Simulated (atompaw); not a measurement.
Building the PAW (atompaw) potential for Np (PBE, scalar-relativistic).

```
Element                 : Np
Generator               : atompaw 4.2.0.5
Type                    : PAW
Functional              : PBE
Relativity              : scalar-relativistic
Frozen core             : [Xe] 4f14 5d10
Valence charge          : 15
Reference configuration : 5f4 6s2 6p6 6d1 7s2 7p0
Partial waves           : 6s (bound): rc 1.60 bohr; 7s (bound): rc 2.60 bohr; 6p (bound): rc 2.22 bohr; 7p (bound, empty): rc 2.60 bohr; 6d (bound): rc 2.60 bohr; 6d channel at 2.75 Ry: rc 2.60 bohr; 5f (bound): rc 2.60 bohr; 5f channel at 4.95 Ry: rc 2.60 bohr
Local potential         : troulliermartins scheme with l = 4 at 1 Ry, radius 2.18 bohr
Core correction         : smooth core density matched at 1.52 bohr
Augmentation charge     : besselshape compensation charge, radius 2.34 bohr; PAW radius 2.60 bohr; waves and projectors: custom polynom vanderbiltortho
```

Poles of the logarithmic derivatives, all-electron (AE) and pseudo (PS). s: poles at -3.5, 4.5 (AE) and -3.5, 1.4, 4.6 (PS) Ry. p: poles at -1.2 (AE) and -1.2, 3.4 (PS) Ry. d: poles at 1.7 (AE) and 1.7 (PS) Ry. f: poles at -0.1 (AE) and -0.1 (PS) Ry. Test radius 2.61 bohr.

- Cutoffs needed: 25 Ry and 45 Ry (the cutoffs (Ry, on a coarse ladder) from which the occupation-weighted sum of valence levels, in a spherical-Bessel basis at the reference potential, stays within 10 and 1 mRy of its value at 400 Ry)
- Ghost test: no extra level below or beside the all-electron valence levels (s, p, d, f tested) (spherical-Bessel basis up to 400 Ry, 20 bohr box)
- Lowest eigenvalue of the overlap operator: 0.35 (s channel)
- Overlap eigenvalues printed by atompaw (projector basis): 0.0659, 0.442, 0.818, 0.978, 14.4, 65.3, 661, 3.41e+06
- Share of each valence orbital outside the PAW sphere: 6s 2 %, 7s 87 %, 6p 9 %, 7p 97 %, 6d 61 %, 5f 6 %

Timing: the atompaw run behind this needed 11 s of wall time on one thread (processor not recorded).
